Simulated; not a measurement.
PBE against CCSD(T) for BeH2. Each level is taken at its own relaxed geometries (where no basis is named, def2-TZVP; no orbitals frozen; DFT functionals carry a dispersion term only where D3 is named; B3LYP without a tag has the VWN-RPA local term).

The structure compared is the lowest at CCSD(T) among those that both levels reach and that pass the checks made (modes over 15 cm⁻¹, clear bonding, no singlet with degenerate open orbitals and, where defined, T1 under 0.022 for singlets or 0.03 for open shells and <S²> within 0.1 of the pure value). Its geometry at CCSD(T):

```xyz
3

Be     0.0000     0.0000     0.0000
H      0.5395    -0.7342     0.9735
H     -0.5395     0.7342    -0.9736
```
Charge 0, spin multiplicity 1.

```csv
quantity,B3LYP/6-31G*,HF/STO-3G,LDA/6-31G*,PBE,B3LYP (VWN5),PBE0,MP2,CCSD(T),PBE − CCSD(T)
mean Be–H bond of the singlet (Å),1.330,1.291,1.348,1.344,1.331,1.339,1.331,1.333,+0.010
highest mode of the singlet (cm⁻¹),2284,2776,2206,2183,2237,2224,2271,2241,-58
harmonic zero-point energy of the singlet (kcal/mol),8.32,9.89,7.98,7.94,8.16,8.08,8.17,7.99,-0.05
```

Singlets are restricted at MP2, CCSD(T). Singlets are unrestricted at B3LYP/6-31G*, HF/STO-3G, LDA/6-31G*, PBE, B3LYP (VWN5), PBE0. CCSD(T) started from a stationary point reached with r2SCANh/def2-TZVP; MP2 started from a stationary point reached with r2SCANh/def2-TZVP. Only some starts were tried; other isomers or loose complexes may lie lower. Multiplicity 3 is left out (borderline bonding at CCSD(T)). Multiplicity 5 is left out (unconverged or unlike at the two levels, or too high above the lowest end found). Modes are matched by rank, not by symmetry. 

CCSD(T) is a level with limits of its own, so these are differences from it and not errors. Differences are taken before rounding.
Bonds are judged by distance (1.2 times the sum of covalent radii, 1.32 for bridging hydrogen, 1.5 where pieces are held stiffly; atoms across a flat four-ring of two O, N, S or halogen bridges, and doubly bridged s-block atoms, are not joined).
